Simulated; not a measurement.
Ideal-gas functions of `I[SiH]1CO1` at 298.15 K and 1 bar, from a frequency run at PBE0-D4/def2-TZVP.

Molar mass 186.02 g/mol, point group C1 (symmetry number 1), electronic degeneracy 1, moments of inertia 39.047, 387.087, 391.472 u Å². Harmonic wavenumbers (cm⁻¹, unscaled): 166, 194, 358, 583, 712, 749, 773, 825, 1036, 1106, 1134, 1462, 2275, 3103, 3188.

Use S(trans) = R[1.5 ln M + 2.5 ln T − 1.1517]; rotational temperatures θ = 24.2544 K / I; S(rot) = R[ln(√π/σ · √(T³/θAθBθC)) + 1.5]; for each mode x = 1.438777 ν̃/T, S = R[x/(eˣ − 1) − ln(1 − e⁻ˣ)] and H = RT x/(eˣ − 1); 1 cm⁻¹ = 0.0119627 kJ/mol; R = 8.31446 J/(mol·K).

Problem. By hand: the entropy, in J/(mol·K).

Solution. Translation 174.0. Rotation: θ = 0.6212, 0.0627, 0.062 K, giving 113.3. Vibration, mode by mode: 10.38, 9.16, 4.73, 2.01, 1.22, 1.06, 0.96, 0.79, 0.34, 0.25, 0.23, 0.06, 0.00, 0.00, 0.00, in all 31.2. Electronic 0.0. Sum 318.5 J/(mol·K).

Problem. By hand: H − E and G − E in kJ/mol, counted from the electronic energy.

Solution. Zero-point energy ½ × 17664 × 0.0119627 = 105.7; thermal vibration 5.7; translation, rotation and pV give 4 RT = 9.9. H − E = 121.3 kJ/mol, and G − E = 121.3 − 298.15 × 318.5/1000 = 26.3 kJ/mol.

Vibration gives 10 % of the entropy. The sum counts one conformer and one mirror image; others add a mixing term.

Wall-clock times of runs on this molecule (7 atoms): PBE0-D4/def2-TZVP relaxation, 33 s; PBE0-D4/def2-TZVP vibrational analysis, 1.9 min. They ran on 2 threads of AMD EPYC 7B13. The hosts were shared, so the times are rough. The program was a development build.
